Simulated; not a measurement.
Basis-set extrapolation for CH₅NO₂Si (`N[SiH2]OC=O`) (PBE0-D4/def2-TZVP geometry, frozen core, the Gaussian-basis code of the program). Multiplicity 1, RHF reference.

```json
{"": "HF", "def2-TZVPP": "-534.095807", "def2-QZVPP": "-534.116887"}
{"": "MP2 correlation", "def2-TZVPP": "-0.953217", "def2-QZVPP": "-1.026065"}
{"": "CCSD(T) correlation", "def2-TZVPP": "-1.017341", "def2-QZVPP": "not run"}
```

Energies in hartree. Use E(X) = E(∞) + A·exp(−7.88·√X) for Hartree–Fock and E(X) = E(∞) + B·X^(−2.97) for correlation, with X = 3 and 4, and add CCSD(T) minus MP2 of the smaller set to the MP2 limit.

Task: What is the CCSD(T) energy at the basis-set limit?

Result: HF limit: -534.116887 + (-0.021080) × 0.13774 = -534.11979. MP2 limit: -1.026065 + (-0.072848) × 0.74074 = -1.08003. Higher-order term: -1.017341 − (-0.953217) = -0.06412. Total: -535.26394 hartree, 4.10 eV below CCSD(T)/def2-TZVPP.

Wall-clock times of runs on this molecule (10 atoms): PBE0-D4/def2-TZVPP single point, 1.4 s; CCSD(T)/def2-TZVPP single point, 30 s. They ran on 4 threads of Intel Xeon 6975P-C. The hosts were shared with other jobs. The program was a development build.
